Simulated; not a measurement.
System: VF2, charge 0, multiplicity 4. The spin state was set by rule; other spins were not relaxed. SMILES: [F][V][F]

Atoms: V1, F2, F3. Bonds: V1-F2, V1-F3.

Optimised bond lengths (Å) and angles (degrees) at several levels: SVWN5/def2-TZVP with the program; PBE/def2-TZVP with the program; B3LYP-D3(BJ)/def2-TZVP with the program; PBE0/def2-TZVP with the program; wB97X-V/def2-TZVP with the program. Every optimisation started from a linear geometry (B3LYP-D3(BJ) from the GFN2-xTB structure, the others from the B3LYP-D3(BJ) structure in D∞h symmetry), where the bending force vanishes by symmetry. The bond lengths are therefore those of the linear form, and the 180.0° angles do not show that it is a minimum against bending.

```json
[
 {"coordinate": "V1-F2", "SVWN5/def2-TZVP": "1.738", "PBE/def2-TZVP": "1.771", "B3LYP-D3(BJ)/def2-TZVP": "1.780", "PBE0/def2-TZVP": "1.770", "wB97X-V/def2-TZVP": "1.782"},
 {"coordinate": "F2-V1-F3", "SVWN5/def2-TZVP": "180.0", "PBE/def2-TZVP": "180.0", "B3LYP-D3(BJ)/def2-TZVP": "180.0", "PBE0/def2-TZVP": "180.0", "wB97X-V/def2-TZVP": "180.0"}
]
```
